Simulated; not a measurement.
All-electron atom: Np I in [Rn] 5f3.5 6d1 7s2 7p0.5 (fractional occupations, a model configuration).

Calculated with a radial shooting solver on a logarithmic mesh with Libxc functionals: scalar-relativistic Kohn-Sham, r2SCAN, spin-unpolarised, spherical densities, finite nucleus; meta-GGA in the generalised Kohn-Sham scheme; Fermi nuclear charge, rms radius 5.7436 fm.

Energy parts (eV):
| part | energy |
|---|---|
| total | -782370.54 |
| kinetic | 923090.63 |
| electron-nucleus | -1982679.99 |
| Hartree | 290310.10 |
| exchange-correlation | -13091.27 |

Orbitals (lengths in bohr, moments of r in powers of bohr; <r^-3> diverges for s and p1/2; r(90%) holds 90 % of the orbital's charge):
| orbital | occ. | eigenvalue (eV) | <r^-3> | r(90%) |
|---|---|---|---|---|
| 1s | 2 | -119162.0 | - | 0.0249 |
| 2s | 2 | -22414.99 | - | 0.0882 |
| 2p | 6 | -18561.75 | 49760 | 0.0862 |
| 3s | 2 | -5698.970 | - | 0.214 |
| 3p | 6 | -4628.270 | 12150 | 0.224 |
| 3d | 10 | -3709.906 | 1333 | 0.211 |
| 4s | 2 | -1474.382 | - | 0.450 |
| 4p | 6 | -1123.502 | 3211 | 0.489 |
| 4d | 10 | -773.0294 | 322.2 | 0.520 |
| 4f | 14 | -404.1428 | 72.17 | 0.537 |
| 5s | 2 | -334.0858 | - | 0.923 |
| 5p | 6 | -225.2439 | 761.1 | 1.05 |
| 5d | 10 | -110.3026 | 63.10 | 1.25 |
| 5f | 3.5 | -6.9891 | 6.526 | 2.19 |
| 6s | 2 | -53.9106 | - | 2.04 |
| 6p | 6 | -27.2130 | 126.3 | 2.53 |
| 6d | 1 | -3.5000 | 4.649 | 4.70 |
| 7s | 2 | -5.2680 | - | 5.70 |
| 7p | 0.5 | -1.5526 | 9.678 | 8.20 |

The highest occupied level is 7p at -1.553 eV. The density falls to 0.001 e/bohr^3 at r = 5.49 bohr. Summed over all electrons, <r^2> = 113.5 bohr^2, which gives a Langevin (diamagnetic) susceptibility term of -89.9 x 10^-6 cm^3/mol.

Run time: the run behind this took 0.17 s of wall time on one thread (processor not recorded).
